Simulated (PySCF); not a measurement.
Ga(F)3(NH3) (F3GaH3N), SMILES N.[F][Ga]([F])[F] (of its parts, which are bonded in the computed structure), neutral, multiplicity 1.

Geometry optimised at r2SCAN-D4/def2-SVP. The structure was generated by enumeration; whether it is a known compound was not checked.

These are PySCF with PBE/def2-TZVP values and carry that method's errors.

Symmetry labels are those of the subgroup Cs that the program uses (full group C3v).

List the valence orbital energies around the gap with their symmetry. (Estimate from the structure and the level; the computed values follow.)


```json
[
 {"orbital": "HOMO−7", "symmetry": "A\"", "energy (eV)": "-9.72"},
 {"orbital": "HOMO−6", "symmetry": "A'", "energy (eV)": "-9.72"},
 {"orbital": "HOMO−5", "symmetry": "A\"", "energy (eV)": "-8.47"},
 {"orbital": "HOMO−4", "symmetry": "A'", "energy (eV)": "-8.47"},
 {"orbital": "HOMO−3", "symmetry": "A'", "energy (eV)": "-8.46"},
 {"orbital": "HOMO−2", "symmetry": "A'", "energy (eV)": "-8.40"},
 {"orbital": "HOMO−1", "symmetry": "A\"", "energy (eV)": "-8.40"},
 {"orbital": "HOMO", "symmetry": "A\"", "energy (eV)": "-8.25"},
 {"orbital": "LUMO", "symmetry": "A'", "energy (eV)": "-1.65"},
 {"orbital": "LUMO+1", "symmetry": "A'", "energy (eV)": "-0.39"},
 {"orbital": "LUMO+2", "symmetry": "A'", "energy (eV)": "0.75"},
 {"orbital": "LUMO+3", "symmetry": "A\"", "energy (eV)": "0.75"}
]
```
